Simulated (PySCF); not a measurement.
C3H6N2Si, SMILES C1N=C[SiH2]C=N1. Heavy atoms are numbered as in [CH:1]1=[N:2][CH2:3][N:4]=[CH:5][SiH2:6]1. Hydrogens are named by the atom that carries them.

Geometry: B3LYP-D3(BJ)/def2-SVP. The structure was generated by enumeration, and PubChem lists no compound with its InChIKey, so it may never have been made. Other conformers were not sampled.

The numbers are results of M06-2X/def2-TZVP run with PySCF, not measurements.

Atomic charges (e), one atom of each kind:

| atom | IAO | Mulliken | meta-Löwdin | Löwdin |
|---|---|---|---|---|
| C1 (CH) | -0.26 | -0.21 | ? | -0.34 |
| N2 | -0.26 | -0.16 | ? | 0.10 |
| C3 (CH2) | -0.07 | -0.09 | -0.03 | -0.36 |
| Si6 (SiH2) | 0.71 | 0.23 | 0.56 | 0.32 |
| H on C1 | 0.14 | 0.14 | ? | 0.13 |
| H on C3 | 0.18 | 0.17 | 0.14 | 0.15 |
| H on Si6 | -0.12 | -0.01 | -0.09 | -0.02 |

Problem. Fill in the missing entries. (An estimate is asked for; the answer gives what the named calculation found.)

Solution. 
- C1 (CH), meta-Löwdin: -0.21
- N2, meta-Löwdin: -0.23
- H on C1, meta-Löwdin: 0.11

Computed Mayer and Wiberg (Löwdin basis) orders of the bonds:
```json
[
 {"bond": "C1–N2", "Mayer": "1.91", "Wiberg": "2.31"},
 {"bond": "N2–C3", "Mayer": "0.98", "Wiberg": "1.39"},
 {"bond": "C3–N4", "Mayer": "0.98", "Wiberg": "1.39"},
 {"bond": "N4–C5", "Mayer": "1.91", "Wiberg": "2.31"},
 {"bond": "C1–Si6", "Mayer": "0.95", "Wiberg": "1.09"},
 {"bond": "C5–Si6", "Mayer": "0.95", "Wiberg": "1.09"}
]
```
